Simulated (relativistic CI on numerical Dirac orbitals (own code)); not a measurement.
**Radial parameters of Np⁸⁹⁺**

Calculated at this level of theory: Dirac-Coulomb-Breit CI, KLI orbitals optimised for each configuration, QED by a radiative potential, unscaled Slater integrals (own radial code, finite nucleus).

Slater integrals F^k, G^k are unscaled and averaged over j, outside the closed core 1s2; ζ comes from projecting the Hamiltonian with its Breit term on Σ l·s of the shell.

- 2s.2p: G^1(2s,2p) = 2.0555e+06, ζ(2p) = 2.3471e+07 cm⁻¹; <r>(2s) = 0.05362, <r^2>(2s) = 0.003465, <r>(2p) = 0.04935, <r^2>(2p) = 0.003007 (bohr units).
- 2p2: F^2(2p,2p) = 1.8601e+06, ζ(2p) = 2.3447e+07 cm⁻¹; <r>(2p) = 0.04939, <r^2>(2p) = 0.00301 (bohr units).
- 2p.3s: ζ(2p) = 2.3659e+07, G^1(2p,3s) = 215010 cm⁻¹; <r>(2p) = 0.04926, <r^2>(2p) = 0.002996, <r>(3s) = 0.1278, <r^2>(3s) = 0.01882 (bohr units).

Averages of the first 10 configurations, taken without configuration mixing, which lowers the lowest level and can move excited configurations by several eV; other configurations of the list can lie among them:

| Configuration | Parity | States | Average energy above the lowest level (eV) |
| --- | --- | --- | --- |
| 2s2 | even | 1 | 12.4 |
| 2s.2p | odd | 12 | 3210.1 |
| 2p2 | even | 15 | 6494.0 |
| 2p.3s | odd | 12 | 22328.6 |
| 2p.3p | even | 36 | 23286.3 |
| 2s.3s | even | 4 | 19086.3 |
| 2s.3p | odd | 12 | 20053.9 |
| 2s.3d | even | 20 | 20720.2 |
| 2s.4s | even | 4 | 25522.2 |
| 2s.4p | odd | 12 | 25922.3 |

Timing: the calculation behind this took 0.94 s (wall time) on one thread (processor not recorded).
